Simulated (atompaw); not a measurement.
Scattering properties, PAW (atompaw) potential for Ta (Z = 73)

| Quantity | Value |
| --- | --- |
| Element | Ta (Z = 73) |
| Generator | atompaw 4.2.0.5 |
| Type | PAW |
| Functional | PBE |
| Relativity | scalar-relativistic |
| Frozen core | [Xe] 4f14 |
| Valence charge | 5 |
| Reference configuration | 5d3 6s0 6p0 (charge +2) |
| Partial waves | 6s (bound, empty): rc 3.00 bohr; 6s channel at 3.2 Ry: rc 3.00 bohr; 6p (bound, empty): rc 3.00 bohr; 6p channel at -0.4 Ry: rc 3.00 bohr; 5d (bound): rc 3.00 bohr; 5d channel at -0.6 Ry: rc 3.00 bohr |
| Local potential | bessel scheme, radius 2.95 bohr |
| Core correction | smooth core density matched at 2.85 bohr |
| Augmentation charge | besselshape compensation charge, radius 2.45 bohr; PAW radius 3.00 bohr; waves and projectors: custom rrkj vanderbiltortho |

The phase is arctan(r·u′/u) with u = r·R(r), unwrapped; energies in Ry, scanned from -3 to 5 Ry. A pole is an energy at which the radial function vanishes at the test radius. The pseudo phase is shifted by a multiple of π to meet the all-electron one at the reference energy, and phase errors are pseudo minus all-electron; the curves can meet again beyond the range given. Levels narrower than the energy grid can be missing from the lists of poles.

Question: For each channel, where are the poles, and over which energies does the pseudopotential scatter like the atom?

Answer:

```tsv
channel	radius (bohr)	reference energy (Ry)	poles, all-electron	poles, pseudo	unbroken range about the reference energy with phases within 0.05 rad	phase error 1 Ry above the reference energy (rad)
s	3.02	-1.35	0.04	-0.03, 4.17	below 3.6	-0.008
p	3.02	-0.92	1.33	1.19, 3.10	below 1.6	-0.001
d	3.02	-1.35	-1.02, 3.64	-1.02, 3.62	the whole range	-0.000
```

Phases in the p channel:

```json
{"E (Ry)": "-3.00", "all-electron": "1.326", "pseudo": "1.318"}
{"E (Ry)": "-2.52", "all-electron": "1.278", "pseudo": "1.274"}
{"E (Ry)": "-2.04", "all-electron": "1.203", "pseudo": "1.201"}
{"E (Ry)": "-1.56", "all-electron": "1.055", "pseudo": "1.054"}
{"E (Ry)": "-1.08", "all-electron": "0.643", "pseudo": "0.642"}
{"E (Ry)": "-0.60", "all-electron": "-0.533", "pseudo": "-0.534"}
{"E (Ry)": "-0.12", "all-electron": "-1.199", "pseudo": "-1.199"}
{"E (Ry)": "0.36", "all-electron": "-1.408", "pseudo": "-1.410"}
{"E (Ry)": "0.84", "all-electron": "-1.507", "pseudo": "-1.514"}
{"E (Ry)": "1.32", "all-electron": "-1.569", "pseudo": "-1.593"}
{"E (Ry)": "1.80", "all-electron": "-1.618", "pseudo": "-1.726"}
{"E (Ry)": "2.28", "all-electron": "-1.663", "pseudo": "-4.355"}
{"E (Ry)": "2.76", "all-electron": "-1.714", "pseudo": "-4.665"}
{"E (Ry)": "3.24", "all-electron": "-1.785", "pseudo": "-4.727"}
{"E (Ry)": "3.72", "all-electron": "-1.911", "pseudo": "-4.765"}
{"E (Ry)": "4.20", "all-electron": "-2.242", "pseudo": "-4.798"}
{"E (Ry)": "4.68", "all-electron": "-3.410", "pseudo": "-4.834"}
```

Time and hardware: the atompaw run behind this took 18 s of wall time on one thread (processor not recorded).
